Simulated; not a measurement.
`BB[SiH2]O` + `C[SiH2]N[SiH3]` → `BN([SiH3])[SiH2]C` + `B[SiH2]O`  (cleavage of the B–B bond)

Program: an electronic-structure code. Geometries: PBE0-D4/def2-TZVP. ΔE: electronic, gas phase. CBS: MP2 limit from def2 TZ/QZ plus the TZ coupled-cluster correction, frozen cores. Functionals use def2-TZVPP. Each species was taken in one conformer, which may not be the lowest. Close contacts that the SMILES don't draw, and that count in the energies: H···B 1.34 Å in `BB[SiH2]O`.

CCSD(T)/CBS gives -94.5 kJ/mol.

Task: Another level gave -177.7 kJ/mol. Which?
A. r2SCAN0-D4/def2-TZVPP
B. PBE-QIDH/def2-TZVPP
C. HF/def2-TZVPP
D. B2PLYP/def2-TZVPP

Result: C. HF/def2-TZVPP -177.7, r2SCAN0-D4 -84.4, B2PLYP -105.2, PBE-QIDH -88.7 kJ/mol.

Largest T1 diagnostic among the species: 0.012.

Leaving LDA and LC-ωPBE aside and taking each functional with its dispersion term where it has one, the values, not all of them listed here, spread over 64.6 kJ/mol, from BHLYP-D4 to PBE-D4. LDA lies +23.6 kJ/mol from PBE without D4. In def2-TZVPP, CCSD(T) changes the Hartree–Fock value by +75.2 kJ/mol (the triples alone add +11.3 kJ/mol) and MP2 changes it by +84.3 kJ/mol. From BLYP to BHLYP (50 % exact exchange), in def2-TZVPP and without D4, ΔE moves by −27.2 kJ/mol.

CCSD(T)/CBS has its own doubt, a few kJ/mol and more with outer-core shells, so smaller differences from it don't rank the levels.

Wall-clock times of runs on species here: PBE0-D4/def2-TZVP vibrational analysis (4 runs), 49 s to 1.9 min each. They ran on 2 to 4 threads of various AMD EPYC, Arm Neoverse and Intel Xeon processors, plus one NVIDIA H100 GPU for one of the runs. Shared hosts and GPUs; development build.
